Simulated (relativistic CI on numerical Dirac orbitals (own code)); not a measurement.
# Sg⁸²⁺: sensitivity of the levels to the model

Base calculation: Dirac-Coulomb-Breit CI, separate exchange-only KLI orbitals for each configuration, QED by a radiative potential, unscaled Slater integrals.

CI space (outside the closed core [Ne]): 3s2.3p6.3d6, 3s2.3p5.3d7, 3s2.3p4.3d8, 3s.3p6.3d7, 3p6.3d8, 3s.3p5.3d8, 3s2.3p6.3d5.4s, 3s2.3p6.3d5.4p, 3s2.3p4.3d7.4s, 3s2.3p6.3d5.4d, 3s2.3p5.3d6.4s, 3s2.3p6.3d5.4f, 3s2.3p4.3d7.4p, 3s2.3p6.3d4.4s2, 3s2.3p4.3d7.4d, 3s2.3p5.3d6.4p, 3s.3p5.3d7.4s, 3s2.3p6.3d4.4s.4p, 3s2.3p6.3d5.5s, 3s2.3p5.3d5.4s2, 3s.3p6.3d6.4s, 3s2.3p6.3d5.5p, 3s2.3p6.3d5.5f, 3p6.3d7.4s, 3s.3p6.3d6.4p, 3p6.3d7.4p, 3s.3p6.3d5.4s2, 3s2.3p6.3d5.6s, 3p6.3d6.4s2. Levels of other configurations are missing.

Variants: (1) configuration mixing switched off; (2) one mean potential for all configurations. Shifts of the energy above 3s2.3p6.3d6 3F_4, in eV, for the lowest level and the first level of each name with at least 55 % of one term (blank where a level changes its place among those of its configuration and J or its character, or is not in the variant):

```
            Level     Base   Δ(1)   Δ(2)
 3s2.3p6.3d6 3F_4     0.00   0.00   0.00
 3s2.3p6.3d6 3P_0    48.96  +2.11  -0.01
 3s2.3p6.3d6 3H_6   379.99  -1.51  +0.01
 3s2.3p6.3d6 3G_5   381.60  -1.16  +0.01
 3s2.3p6.3d6 3F_3   424.49  +0.39   0.00
 3s2.3p6.3d6 3P_1   425.25  +0.63   0.00
 3s2.3p6.3d6 5D_2   750.99  -0.81  +0.02
 3s2.3p6.3d6 5D_0   754.98  -0.59  +0.01
 3s2.3p6.3d6 3H_5   762.65  -1.52  +0.02
 3s2.3p6.3d6 1I_6   765.35  -1.82  +0.02
 3s2.3p6.3d6 1S_0   870.04  +2.00   0.00
3s2.3p5.3d7 3P°_0   917.42  -0.83  -0.79
3s2.3p5.3d7 3F°_4   943.03  -1.43  -0.79
3s2.3p5.3d7 5G°_5  1279.49  -1.74  -0.78
3s2.3p5.3d7 3I°_7  1305.51  -1.97  -0.78
```

At this charge energies of transitions that change n are usually good to better than 1 %, and those within a shell (Δn = 0) to a few per cent.

Ionisation energy from the two ground configurations alone: base 11507.4 eV. The NIST ASD value (theoretical) is 11510 eV.

LS names give the leading component of a level, which can be under half, so a name can repeat, a term be missing and a line seem to break the LS rules.

Cost: 3 timed runs behind this took 19 to 23 s of wall time each, on one thread (processor not recorded).
